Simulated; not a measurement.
Values are calculated unless marked as measured or tabulated.
Polarisability of the bismuth ion Bi3+, [Hg], at imaginary frequency. Level of theory: non-relativistic Kohn-Sham, LB94 model potential, spin-unpolarised, spherical densities, point nucleus; relativity is left out, which matters for an element this heavy (a radial shooting solver on a logarithmic mesh with Libxc functionals). Response by self-consistent Sternheimer equations with the Hartree and adiabatic LDA kernel.

w (hartree)  alpha1(iw) (bohr^3)  alpha2(iw) (bohr^5)
0.00266                    12.77                40.08
0.0143                     12.76                40.07
0.0360                     12.69                40.00
0.0697                     12.47                39.79
0.118                      11.97                39.27
0.186                      10.99                38.13
0.280                      9.477                35.94
0.413                      7.595                32.14
0.605                      5.728                26.44
0.892                      4.161                19.41
1.35                       2.912                12.50
2.12                       1.868                7.067
3.59                      0.9933                3.400
6.94                      0.3878                1.211
17.5                     0.09654               0.2325

Static values: alpha1 = 12.77 bohr^3 (1.892 angstrom^3; uncoupled 25.49), alpha2 = 40.08 bohr^5, alpha3 = 258.1 bohr^7. C6 = 73.16, C8 = 1388, triple-dipole C9 = 613.6 atomic units. One-pole (London) frequency 4 C6 / (3 alpha1^2) = 0.598 hartree, against 1.568 for minus the highest occupied eigenvalue.

The run behind this took 1.3 s on one thread (processor not recorded).
